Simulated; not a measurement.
Input (CCSD(T)/aug-cc-pVDZ):

Input:
```yaml
crystal:
  periodic: [false, false, false]
  atoms:
    - {symbol: N, position_ang: [-1.06616376, 0.26085306, 0.21523175]}
    - {symbol: C, position_ang: [0.14270879, -0.03491586, -0.02880933]}
    - {symbol: O, position_ang: [1.21557910, -0.29740978, -0.24539496]}
    - {symbol: H, position_ang: [-1.63611033, -0.34254441, 0.80947549]}
    - {symbol: H, position_ang: [-1.48162886, 1.10534638, -0.18008208]}
basis:
  gaussian:
    orbitals: aug-cc-pVDZ
total_charge: 1
magnetization: {spin_polarized: false}
correlation: {method: ccsd_t, electrons: outside_noble_gas}
output: {forces: true}
```

Output:

```
Functional definition: HF
integrals: 0.09 GiB planned
855 factors; integrals over basis functions are off by at most 8.5e-4 eV
mean field: 0.18 GiB planned
mean field evaluation 1: about -4569.2403 eV, gradient 5.0e1 eV
mean field evaluation 2: about -4569.2431 eV, gradient 5.0e1 eV
mean field evaluation 4: about -4573.7031 eV, gradient 5.5e0 eV
mean field evaluation 8: about -4573.7827 eV, gradient 2.4e-1 eV
mean field evaluation 16: about -4573.7679 eV, gradient 1.8e0 eV
mean field -4573.78326012 eV, -168.0834345878 hartree, gradient 1.5e-6 eV, S^2 0.000000; 0 other end points of the search recorded, 0 dependent functions left out
3 core orbitals not correlated
reference -4573.78326012 eV, -168.0834345878 hartree; 8, 8 occupied and 76, 76 virtual orbitals, 855 factors
densities: 0.39 GiB planned
second order -13.03875157 eV of doubles, -0.00000000 eV of singles
coupled cluster: 0.28 GiB planned
cycle   1  -12.78819519 eV  change    2.5e-1 eV  update   1.0e-1
cycle   2  -13.17313370 eV  change   -3.8e-1 eV  update   3.3e-2
cycle   3  -13.28549775 eV  change   -1.1e-1 eV  update   1.6e-2
cycle   4  -13.27866719 eV  change    6.8e-3 eV  update   3.4e-3
cycle   5  -13.27779427 eV  change    8.7e-4 eV  update   1.1e-3
cycle   6  -13.27867988 eV  change   -8.9e-4 eV  update   3.8e-4
cycle   7  -13.27850069 eV  change    1.8e-4 eV  update   1.4e-4
cycle   8  -13.27852324 eV  change   -2.3e-5 eV  update   4.9e-5
cycle   9  -13.27853002 eV  change   -6.8e-6 eV  update   1.7e-5
cycle  10  -13.27851973 eV  change    1.0e-5 eV  update   5.0e-6
perturbative correction -0.51540383 eV, -0.0189407414 hartree
the calculation of the forces begins
Total energy: -4587.57718368 eV, -168.5903519287 hartree
Atom 0 at    -1.066164     0.260853     0.215232 Å, force    -1.355397     0.331618     0.273621 eV/Å
Atom 1 at     0.142709    -0.034916    -0.028809 Å, force    -0.783353     0.191659     0.158139 eV/Å
Atom 2 at     1.215579    -0.297410    -0.245395 Å, force     2.217742    -0.542604    -0.447706 eV/Å
Atom 3 at    -1.636110    -0.342544     0.809475 Å, force    -0.054272    -0.128826     0.102623 eV/Å
Atom 4 at    -1.481629     1.105346    -0.180082 Å, force    -0.024720     0.148152    -0.086677 eV/Å
Dipole moment:    -0.746279     0.182588     0.150655 e Å
```
